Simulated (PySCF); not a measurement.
A calculated (PBE0, PySCF 2.14, cc-pVTZ-X2C, scalar relativity by spin-free X2C-1e) atom or ion has these occupied shells.

| shell | electrons | orbital energy (eV) | rms radius, mean of both spins (bohr) |
| --- | --- | --- | --- |
| 1s β | 1 | -128245.7 | 0.0143 |
| 1s α | 1 | -128245.7 | 0.0143 |
| 2s α | 1 | -24425.2 | 0.0580 |
| 2s β | 1 | -24425.1 | 0.0580 |
| 2p α | 3 | -20192.8 | 0.0552 |
| 2p β | 3 | -20192.7 | 0.0552 |
| 3s α | 1 | -6285.6 | 0.148 |
| 3s β | 1 | -6284.8 | 0.148 |
| 3p α | 3 | -5112.9 | 0.154 |
| 3p β | 3 | -5112.0 | 0.154 |
| 3d α | 5 | -4073.6 | 0.142 |
| 3d β | 5 | -4072.8 | 0.142 |
| 4s α | 1 | -1662.6 | 0.318 |
| 4s β | 1 | -1662.0 | 0.318 |
| 4p α | 3 | -1275.8 | 0.343 |
| 4p β | 3 | -1275.4 | 0.343 |
| 4d α | 5 | -883.13 | 0.359 |
| 4d β | 5 | -882.62 | 0.359 |
| 4f α | 7 | -487.72 | 0.354 |
| 4f β | 7 | -486.75 | 0.354 |
| 5s α | 1 | -390.28 | 0.651 |
| 5s β | 1 | -387.55 | 0.651 |
| 5p α | 3 | -267.25 | 0.732 |
| 5p β | 3 | -263.59 | 0.732 |
| 5d α | 5 | -136.22 | 0.862 |
| 5d β | 5 | -131.20 | 0.862 |
| 6s α | 1 | -70.353 | 1.45 |
| 6s β | 1 | -66.616 | 1.45 |
| 6p α | 3 | -40.256 | 1.80 |
| 6p β | 3 | -37.475 | 1.80 |
| 5f α | 7 | -19.937 | 1.39 |
| 5f β | 1 | -16.348 | 1.39 |

**Question.** Name the element and its charge.

**Answer.** Cm²⁺ (curium, charge +2), in [Rn] 5f8, high-spin 7F determinant.

Time and hardware: the PySCF run behind this took 8.8 s of wall time on 2 threads of Arm Neoverse V2. The host was shared with other jobs, which can slow a run. Work shared with other runs, such as the integrals, isn't counted.
